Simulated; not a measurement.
Species: C₂H₈OSi, SMILES `[SiH3]CCO` (H–O–C–C torsion -62°, O–C–C–Si torsion -49°) (charge 0, multiplicity 1), formula C2H8OSi.

How many basis functions does frozen-core CCSD(T)/cc-pVTZ // r2SCAN-D4/def2-TZVP use, how many core orbitals are frozen, and how many electrons are correlated?

236 basis functions and 8 frozen orbitals, which leaves 26 correlated electrons. Core time is of the order of minutes.
